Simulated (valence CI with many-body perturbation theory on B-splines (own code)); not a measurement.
Results of a calculation; reference values are marked as such.
## Sensitivity of CI+MBPT for Cm89+

Level of theory: configuration interaction combined with many-body perturbation theory (CI+MBPT): five valence electrons over a frozen Dirac-Fock core [He], radial functions for each j: 6 s, 6 p, 5 d, 3 f, 1 g, with the one-electron correlation potential Σ1, the two-electron term Σ2, the three-electron term Σ3, Breit, model QED; selected CI, second order for the rest, scaled by the run's own slope (own B-spline code, finite nucleus).

The last digits are not significant, and no measured levels were compared; by estimate large intervals hold to a few tenths of a per cent, small ones and those within an open d or f shell to about a per cent. Among the levels kept, up to 1900 cm⁻¹ of a level comes from second order outside the variational space, and about a tenth of that is noise between levels of different J, which matters for small intervals.

The reference run has the lowest level (2s^2 2p1/2^2 2p3/2) J=3/2 and an ionisation energy of 29136.4 eV. Its largest variational space holds 10000 state functions.

Levels are named by their leading jj configuration (3d3/2^4 stands for four electrons in 3d with j = 3/2), which in mixed levels can hold well under half, so a name can repeat and another be missing. Letters in brackets count levels of one name in rising energy.

Changed runs:
A. factor on the speed of light 1 → 10; QED terms on → off
B. shift of the energy in Σ1 (hartree) 0 → -73.633; core polarisation of operators on → off
C. correlating orbitals by l 3 3 3 2 1 → 6 1 5 4 1; averaging of valence orbitals over low configurations on → off
D. start configuration 2s2 2p3 → 2s2 3p3 (bad on purpose)

Excitation energies of the reference run in Ry, and shifts in cm⁻¹:

```tsv
Level	Reference	B	C
(2s^2 2p1/2 2p3/2^2) J=3/2	358.8	-39	-562
(2s^2 2p1/2 2p3/2^2) J=5/2	360.3	-39	-722
(2s^2 2p1/2 2p3/2^2) J=1/2	366.5	-39	-840
(2s 2p1/2^2 2p3/2^2) J=5/2	398.3	-7.4	-1169
(2s 2p1/2^2 2p3/2^2) J=1/2	409.8	-7.6	-1363
(2s 2p1/2^2 2p3/2^2) J=3/2	409.9	-7.5	-1126
(2s^2 2p3/2^3) J=3/2	726.9	-78	-1430
(2s 2p1/2 2p3/2^3) J=3/2 [a]	760.7	-46	-1377
(2s 2p1/2 2p3/2^3) J=5/2	763.8	-46	-1830
(2s 2p1/2 2p3/2^3) J=1/2	771.9	-46	-1664
(2s 2p1/2 2p3/2^3) J=3/2 [b]	772.1	-46	-1625
(2p1/2^2 2p3/2^3) J=3/2	815.6	-15	-2433
Ionisation energy (eV)	29136.4	-0.0036	+0.013
```

Run A ends with another lowest level, (2s^2 2p1/2 2p3/2^2) J=3/2, and an ionisation energy of 28533.9 eV.

Run D: It gave no result: the start configuration must fill the lowest shells above the core. The program said: "3p is not the lowest shell of its kind above the core".

Timing: 4 of the runs behind this took 10 to 26 s of wall time each, on one thread of Arm Neoverse V1. The hosts were shared with other jobs.
